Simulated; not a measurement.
**A basis-limit estimate, worked out**

An elementary step of C3H10AlCl, singlet (C₂H₆AlCl ([CH3][Al]([CH3])[Cl]) + CH₄ → C₃H₉Al ([CH3][Al]([CH3])[CH3]) + HCl; bonds formed: Al1–C6, Cl2–H5; bonds broken: Al1–Cl2, H5–C6). “Start” is the structure reached by relaxing down from the saddle towards the reactants; PBE0-D4/def2-TZVP structures. The saddle:

| atom | x (Å) | y (Å) | z (Å) |
| --- | --- | --- | --- |
| Al1 | 0.0062 | -0.2096 | -0.0646 |
| Cl2 | 2.0898 | 0.6123 | -1.3106 |
| C3 | 0.7115 | -1.4606 | 1.2567 |
| C4 | -1.2440 | -0.6771 | -1.4883 |
| H5 | 1.2330 | 1.3293 | -0.4944 |
| C6 | -0.0985 | 1.7214 | 0.5586 |
| H7 | 1.1192 | -2.3588 | 0.7841 |
| H8 | -0.0782 | -1.7917 | 1.9407 |
| H9 | 1.5039 | -1.0170 | 1.8656 |
| H10 | -0.9545 | -1.6028 | -1.9933 |
| H11 | -2.2509 | -0.8350 | -1.0868 |
| H12 | -1.3171 | 0.1066 | -2.2465 |
| H13 | -0.3991 | 2.4966 | -0.1512 |
| H14 | -0.9812 | 1.5563 | 1.1970 |
| H15 | 0.6601 | 2.1302 | 1.2328 |

Program: an electronic-structure code. Basis: def2-TZVPP and def2-QZVPP. Cores are frozen in the correlated methods.

Energies in eV:

| quantity | saddle | start |
| --- | --- | --- |
| Hartree–Fock, triple zeta (X = 3) | -22338.05109 | -22340.63235 |
| Hartree–Fock, quadruple zeta (X = 4) | -22338.75333 | -22341.33795 |
| MP2 correlation, X = 3 | -23.12560 | -22.55092 |
| MP2 correlation, X = 4 | -24.76694 | -24.20152 |
| CCSD(T) correlation, X = 3 | -25.89477 | -25.34407 |

Q: Work out the barrier at the basis limit: extrapolate Hartree–Fock as E(X) = E∞ + A exp(−7.88 √X) and the MP2 correlation as E(X) = E∞ + B X^−2.97 (the exponents that Neese and Valeev fitted for def2-TZVPP and QZVPP), then add CCSD(T) − MP2 in triple zeta.

A: Each step is linear, so take the differences first (saddle − start): Hartree–Fock 2.58126 (X = 3) and 2.58462 (X = 4); MP2 correlation -0.57468 and -0.56542; CCSD(T) correlation -0.55070.
Two points give E∞ = E(4) + w [E(4) − E(3)], with w = 1/(exp(7.88 (2 − √3)) − 1) = 0.1377 for Hartree–Fock and w = 1/((4/3)^2.97 − 1) = 0.7407 for the correlation.
Hartree–Fock: 2.58462 + 0.1377 × 0.00336 = 2.5851 eV.
MP2 correlation: -0.56542 + 0.7407 × 0.00926 = -0.5586 eV.
CCSD(T) − MP2: -0.55070 − (-0.57468) = 0.0240 eV.
Sum: 2.5851 + (-0.5586) + 0.0240 = 2.0505 eV, or 47.29 kcal/mol. Plain CCSD(T) in triple zeta gives 2.0306 eV, so the larger basis shifts the result by 0.0199 eV.

The T1 diagnostic stays at or below 0.010.

Labels in which every atom is bracketed show which atoms are joined, not bond orders.

For scale, one of the runs: CCSD(T)/def2-TZVPP, 317 basis functions, launched by `dft run in.yaml --threads 8 --pin off --events-out ev --progress --plain --max-ram 19148MiB`. The run took 2.3 min on 8 CPU threads of an AMD EPYC 7B13 (shared host), with 12 GiB of host memory at its peak.
